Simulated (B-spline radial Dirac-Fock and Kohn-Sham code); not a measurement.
# X-ray scattering factor of Pu⁹¹⁺

System: plutonium as Pu⁹¹⁺, 1s2 2s1.

Input of the calculation (task.json; shells as n, l, electrons):

```json
{"items": [{
  "Z": 94,
  "q": 91,
  "cfg": [[1, 0, 2], [2, 0, 1]],
  "A": 244,
  "rrms": 5.8948,
  "do": ["scatter"],
  "s": [0.0, 0.05, 0.1, 0.15, 0.2, 0.25, 0.3, 0.35, 0.4, 0.45, 0.5, 0.6, 0.7, 0.8, 0.9, 1.0, 1.1, 1.2, 1.4, 1.6, 1.8, 2.0, 2.5, 3.0, 3.5, 4.0, 5.0, 6.0],
  "pz": [0, 0.1, 0.2, 0.3, 0.4, 0.5, 0.6, 0.8, 1.0, 1.2, 1.4, 1.6, 1.8, 2.0, 2.5, 3.0, 4.0, 5.0, 7.0, 10.0, 15.0, 20.0, 30.0, 40.0, 60.0, 100.0],
  "hv_scatter": [5000, 8047.8, 10000, 20000, 30000, 100000, 500000, 1000000]
}]}
```

Command: `python xray_run.py task.json out`

Level of theory: Dirac-Fock densities; a B-spline atomic structure program. f₀ is the Fourier transform of the spherical electron density, S the Waller-Hartree incoherent function, and s = sin θ/λ.

```
s (Å⁻¹)     f₀      S
      0  3.000  0.000
   0.05  3.000  0.000
    0.1  3.000  0.001
   0.15  2.999  0.001
    0.2  2.999  0.002
   0.25  2.998  0.004
    0.3  2.997  0.005
   0.35  2.997  0.007
    0.4  2.996  0.009
   0.45  2.994  0.011
    0.5  2.993  0.014
    0.6  2.990  0.020
    0.7  2.986  0.027
    0.8  2.982  0.036
    0.9  2.977  0.045
      1  2.972  0.055
    1.1  2.966  0.066
    1.2  2.960  0.079
    1.4  2.946  0.106
    1.6  2.930  0.136
    1.8  2.912  0.170
      2  2.892  0.206
    2.5  2.836  0.307
      3  2.771  0.418
    3.5  2.699  0.534
      4  2.621  0.650
      5  2.459  0.867
      6  2.297  1.054
```

f₀ starts at the number of electrons, 3. The sum of ⟨r²⟩ over the electrons is 0.003822 bohr².

Values without a named source are computed, but for edge energies of neutral atoms, which are taken from tables.
